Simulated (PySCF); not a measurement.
Isomers of C7H11N.

All values: PBE0/pcSseg-1 (PySCF) at GFN2-xTB geometries, gas phase, one conformer each.

Question: Rank by HOMO energy, lowest first.
A. `[H]/[N:4]=[CH:3]/[C:2](=[CH2:1])[CH:5]=[C:6]([CH3:7])[CH3:8]` with C1–C2–C3–N4 175°, C1–C2–C5–C6 39°
B. `[CH2:1]=[CH:2][C@@H:3]1[CH2:4][CH:5]=[N:6][CH2:7][CH2:8]1` with C1–C2–C3–C4 -119°, C2–C3–C4–C5 -167°, C3–C4–C5–N6 16°, C5–N6–C7–C8 15°, N6–C7–C8–C3 -47°
C. `[CH2:1]=[N:2][C@@H:3]1[CH2:4][CH2:5][C@@H:6]2[CH2:7][C@H:8]12` with C1–N2–C3–C4 -127°, N2–C3–C4–C5 -144°, C3–C4–C5–C6 27°, C4–C5–C6–C7 48°, C5–C6–C7–C8 -97°
D. `[N:1]#[C:2][CH:3]1[CH2:4][CH2:5][CH2:6][CH2:7][CH2:8]1` with C2–C3–C4–C5 66°, C3–C4–C5–C6 57°, C4–C5–C6–C7 -58°, C5–C6–C7–C8 58°
E. `[CH:1]1=[C:2]([N:3]2[CH2:4][CH2:5][CH2:6][CH2:7]2)[CH2:8]1` with C1–C2–N3–C4 18°, C2–N3–C4–C5 160°, N3–C4–C5–C6 -28°, C4–C5–C6–C7 38°, C5–C6–C7–N3 -34°
F. `[N:1]#[C:2][CH2:3][CH2:4][CH:5]1[CH2:6][CH2:7][CH2:8]1` with C2–C3–C4–C5 65°, C3–C4–C5–C6 176°, C4–C5–C6–C7 -131°, C5–C6–C7–C8 11°, C6–C7–C8–C5 -11°, C4–C5–C8–C7 130°

Answer: D (-8.81 eV), F (-8.65 eV), C (-7.10 eV), B (-6.74 eV), A (-6.50 eV), E (-5.33 eV).

Question: Rank by the highest IAO charge on any atom, highest value first.
A. `[N:1]#[C:2][CH:3]1[CH2:4][CH2:5][CH2:6][CH2:7][CH2:8]1` with C2–C3–C4–C5 66°, C3–C4–C5–C6 57°, C4–C5–C6–C7 -58°, C5–C6–C7–C8 58°
B. `[CH2:1]=[CH:2][C@@H:3]1[CH2:4][CH:5]=[N:6][CH2:7][CH2:8]1` with C1–C2–C3–C4 -119°, C2–C3–C4–C5 -167°, C3–C4–C5–N6 16°, C5–N6–C7–C8 15°, N6–C7–C8–C3 -47°
C. `[H]/[N:8]=[CH:7]\[C@H:6]1[C:2](=[CH2:1])[CH2:3][CH2:4][CH2:5]1` with C5–C6–C7–N8 -136°, C1–C2–C3–C4 165°, C2–C3–C4–C5 32°, C3–C4–C5–C6 -37°, C4–C5–C6–C7 -88°
D. `[H]/[N:4]=[CH:3]/[C:2](=[CH2:1])[CH:5]=[C:6]([CH3:7])[CH3:8]` with C1–C2–C3–N4 175°, C1–C2–C5–C6 39°

Answer: D (+0.254 e), C (+0.236 e), A (+0.170 e), B (+0.152 e).

Question: Rank by dipole moment, highest first.
A. `[H]/[N:4]=[CH:3]/[C:2](=[CH2:1])[CH:5]=[C:6]([CH3:7])[CH3:8]` with C1–C2–C3–N4 175°, C1–C2–C5–C6 39°
B. `[CH2:1]=[CH:2]/[CH:3]=[N:4]/[C:5]([CH3:6])=[CH:7]\[CH3:8]` with C1–C2–C3–N4 3°, C3–N4–C5–C6 2°
C. `[C-:1]#[N+:2][CH:3]1[CH2:4][CH2:5][CH2:6][CH2:7][CH2:8]1` with N2–C3–C4–C5 180°, C3–C4–C5–C6 58°, C4–C5–C6–C7 -58°, C5–C6–C7–C8 57°
D. `[CH2:1]=[C:2]([CH3:3])[C@H:4]1[CH:5]=[N:6][CH2:7][CH2:8]1` with C1–C2–C4–C5 -32°
E. `[H]/[N:8]=[CH:7]\[C@H:6]1[C:2](=[CH2:1])[CH2:3][CH2:4][CH2:5]1` with C5–C6–C7–N8 -136°, C1–C2–C3–C4 165°, C2–C3–C4–C5 32°, C3–C4–C5–C6 -37°, C4–C5–C6–C7 -88°
F. `[N:1]#[C:2][CH:3]1[CH2:4][CH2:5][CH2:6][CH2:7][CH2:8]1` with C2–C3–C4–C5 66°, C3–C4–C5–C6 57°, C4–C5–C6–C7 -58°, C5–C6–C7–C8 58°

Answer: C (4.21 D), F (3.97 D), E (2.73 D), D (2.36 D), A (1.48 D), B (0.93 D).

All values together:

```
                      SMILES  μ (D)  HOMO (eV)  LUMO (eV)  lowest IAO charge (e)  highest IAO charge (e)  lowest Hirshfeld charge (e)  highest Hirshfeld charge (e)
           [C-]#[N+]C1CCCCC1   4.21      -8.39       0.89             -0.258 (C)              +0.152 (H)                   -0.118 (C)                    +0.053 (H)
           C=C[C@@H]1CC=NCC1   1.80      -6.74       0.19             -0.325 (C)              +0.152 (H)                   -0.165 (N)                    +0.046 (H)
        [H]/N=C/C(=C)C=C(C)C   1.48      -6.50      -1.17             -0.442 (N)              +0.254 (H)                   -0.217 (N)                    +0.114 (H)
                 N#CC1CCCCC1   3.97      -8.81       0.74           -0.260 (N/C)              +0.170 (H)                   -0.234 (N)                    +0.091 (C)
C=N[C@@H]1CC[C@@H]2C[C@@H]21   1.35      -7.10      -0.04             -0.298 (C)              +0.152 (H)                   -0.129 (N)                    +0.050 (H)
             C1=C(N2CCCC2)C1   2.63      -5.33       1.18             -0.299 (C)              +0.162 (H)                   -0.127 (C)                    +0.052 (H)
          C=C(C)[C@H]1C=NCC1   2.36      -7.13       0.21             -0.424 (C)              +0.153 (H)                   -0.167 (N)                    +0.052 (H)
             C=NC(=C)C/C=C/C   1.40      -6.63      -0.73             -0.423 (C)              +0.155 (H)                   -0.135 (C)                    +0.054 (H)
      [H]/N=C\[C@@H]1CCCC1=C   2.73      -6.93      -0.28             -0.436 (N)              +0.236 (H)                   -0.242 (N)                    +0.104 (H)
           C=C(C)/C=N\C(=C)C   1.87      -6.15      -1.36             -0.424 (C)              +0.164 (H)                   -0.143 (C)                    +0.056 (C)
                 N#CCCC1CCC1   3.95      -8.65       0.76             -0.298 (C)              +0.178 (H)                   -0.236 (N)                    +0.088 (C)
            C=C/C=N/C(C)=C\C   0.93      -6.25      -1.67             -0.446 (C)              +0.164 (H)                   -0.125 (C)                    +0.051 (H)
```

Conformers: `[C-:1]#[N+:2][CH:3]1[CH2:4][CH2:5][CH2:6][CH2:7][CH2:8]1` with N2–C3–C4–C5 180°, C3–C4–C5–C6 58°, C4–C5–C6–C7 -58°, C5–C6–C7–C8 57°; `[CH2:1]=[CH:2][C@@H:3]1[CH2:4][CH:5]=[N:6][CH2:7][CH2:8]1` with C1–C2–C3–C4 -119°, C2–C3–C4–C5 -167°, C3–C4–C5–N6 16°, C5–N6–C7–C8 15°, N6–C7–C8–C3 -47°; `[H]/[N:4]=[CH:3]/[C:2](=[CH2:1])[CH:5]=[C:6]([CH3:7])[CH3:8]` with C1–C2–C3–N4 175°, C1–C2–C5–C6 39°; `[N:1]#[C:2][CH:3]1[CH2:4][CH2:5][CH2:6][CH2:7][CH2:8]1` with C2–C3–C4–C5 66°, C3–C4–C5–C6 57°, C4–C5–C6–C7 -58°, C5–C6–C7–C8 58°; `[CH2:1]=[N:2][C@@H:3]1[CH2:4][CH2:5][C@@H:6]2[CH2:7][C@H:8]12` with C1–N2–C3–C4 -127°, N2–C3–C4–C5 -144°, C3–C4–C5–C6 27°, C4–C5–C6–C7 48°, C5–C6–C7–C8 -97°; `[CH:1]1=[C:2]([N:3]2[CH2:4][CH2:5][CH2:6][CH2:7]2)[CH2:8]1` with C1–C2–N3–C4 18°, C2–N3–C4–C5 160°, N3–C4–C5–C6 -28°, C4–C5–C6–C7 38°, C5–C6–C7–N3 -34°; `[CH2:1]=[C:2]([CH3:3])[C@H:4]1[CH:5]=[N:6][CH2:7][CH2:8]1` with C1–C2–C4–C5 -32°; `[CH2:1]=[N:2][C:3](=[CH2:4])[CH2:5]/[CH:6]=[CH:7]/[CH3:8]` with C1–N2–C3–C4 -57°, N2–C3–C5–C6 -78°, C3–C5–C6–C7 102°; `[H]/[N:8]=[CH:7]\[C@H:6]1[C:2](=[CH2:1])[CH2:3][CH2:4][CH2:5]1` with C5–C6–C7–N8 -136°, C1–C2–C3–C4 165°, C2–C3–C4–C5 32°, C3–C4–C5–C6 -37°, C4–C5–C6–C7 -88°; `[CH2:1]=[C:2]([CH3:3])/[CH:4]=[N:5]\[C:6](=[CH2:7])[CH3:8]` with C1–C2–C4–N5 172°, C4–N5–C6–C7 -69°; `[N:1]#[C:2][CH2:3][CH2:4][CH:5]1[CH2:6][CH2:7][CH2:8]1` with C2–C3–C4–C5 65°, C3–C4–C5–C6 176°, C4–C5–C6–C7 -131°, C5–C6–C7–C8 11°, C6–C7–C8–C5 -11°, C4–C5–C8–C7 130°; `[CH2:1]=[CH:2]/[CH:3]=[N:4]/[C:5]([CH3:6])=[CH:7]\[CH3:8]` with C1–C2–C3–N4 3°, C3–N4–C5–C6 2°.

Cost: 12 timed runs behind this (PBE0/pcSseg-1 NMR shielding; inputs of 19 atoms) took 23 to 79 s of wall time each (median 31 s), on one thread of various Arm Neoverse and Intel Xeon processors (where recorded). Some hosts were shared with other jobs, which can slow a run.
